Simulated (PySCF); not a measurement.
Compound: C₃H₈AsB.
SMILES with atom numbers: `[CH3:1][C:2]#[C:3][BH2-:4][AsH3+:5]` (hydrogens: H6, H7, H8 on C1; H9, H10 on B4; H11, H12, H13 on As5)

Computed with PBE0-D3(BJ)/def2-SVP geometry optimisation, gas phase in PySCF.

**Question.** What internal coordinates does the optimisation give?

**Answer.** 
```csv
bond,length (Å),order
C1–C2,1.454,single
C2≡C3,1.220,triple
C3–B4,1.554,single
B4–As5,2.088,single
"C1–H6, C1–H7, C1–H8",1.102,single
"B4–H9, B4–H10",1.221,single
"As5–H11, As5–H12, As5–H13",1.510,single
```

Bonds in one row agree within 0.01 Å and their mean is given. Orders are formal, as drawn. A selection of angles:
```csv
angle,degrees
C2–C1–H6,111.4
H6–C1–H7,107.4
C1–C2–C3,178.5
C2–C3–B4,177.7
C3–B4–As5,102.0
C3–B4–H9,116.9
As5–B4–H9,101.9
H9–B4–H10,113.7
B4–As5–H11,121.1
B4–As5–H12,116.8
H11–As5–H12,99.6
```

B4 (four-coordinate boron) is distorted tetrahedral (angles from 101.9° to 116.9°). The C–C distances run from 1.220 Å (C2≡C3, drawn triple) to 1.454 Å (C1–C2, drawn single), a spread of 0.234 Å. As5 (arsenic bonded to B and 3 H) is distorted tetrahedral (angles from 99.2° to 121.1°). The 5 heavy atoms lie in one plane (0.001 Å rms).

Point group: Cs (tolerance 0.08 Å). Whether it is a minimum is left open (no frequencies).

Timing: the PBE0-D3(BJ)/def2-SVP geometry optimisation behind this (13 atoms in its input) took 48 s on one thread of Arm Neoverse V2, with a peak memory of 0.53 GiB. The host was shared with other jobs, which can slow a run.
